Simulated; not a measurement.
Results of a calculation; reference values are marked as such.
Bk91+, 6 electrons, occupied as [He] 2s2 2p2 (the NIST ground configuration). Level of theory: scalar-relativistic Kohn-Sham, PBEsol, spin-polarised, spherical densities, finite nucleus; open shells are filled with parallel spins first (spin-orbit coupling, left out, can overturn this in heavy ions); Fermi nuclear charge, rms radius 5.82 fm (estimated from 0.836 A^(1/3) + 0.57 fm) (a radial shooting solver on a logarithmic mesh with Libxc functionals).

Radial electron density D(r) = 4 pi r^2 rho(r):

| r (bohr) | D(r) (e/bohr) | spin D(r) |
|---|---|---|
| 0.0008225 | 22.21 | -0.000174 |
| 0.0009887 | 27.94 | 0.00125 |
| 0.001188 | 34.90 | 0.00423 |
| 0.001429 | 43.23 | 0.0101 |
| 0.001731 | 53.46 | 0.0218 |
| 0.002081 | 64.72 | 0.0426 |
| 0.002501 | 77.24 | 0.0804 |
| 0.003006 | 90.59 | 0.148 |
| 0.003613 | 104.1 | 0.266 |
| 0.004378 | 117.1 | 0.482 |
| 0.005263 | 127.2 | 0.840 |
| 0.006326 | 133.3 | 1.44 |
| 0.007604 | 134.0 | 2.41 |
| 0.00914 | 128.4 | 3.95 |
| 0.01099 | 116.7 | 6.30 |
| 0.01331 | 100.2 | 9.89 |
| 0.016 | 84.09 | 14.6 |
| 0.01923 | 72.22 | 20.6 |
| 0.02312 | 67.96 | 27.3 |
| 0.02779 | 71.44 | 33.7 |
| 0.0334 | 78.47 | 38.1 |
| 0.04047 | 81.86 | 38.6 |
| 0.04865 | 75.15 | 34.3 |
| 0.05848 | 58.18 | 26.0 |
| 0.07029 | 36.60 | 16.4 |
| 0.08449 | 18.01 | 8.25 |
| 0.1016 | 6.632 | 3.16 |
| 0.1231 | 1.623 | 0.821 |
| 0.1479 | 0.2775 | 0.151 |
| 0.1778 | 0.02919 | 0.0173 |

D(r) has 2 maxima, at r = 0.00708, 0.0395 bohr, and minima at 0.0231 bohr, inside which lie 2.15 electrons.

Time and hardware: the run behind this took 0.08 s on one thread (processor not recorded).
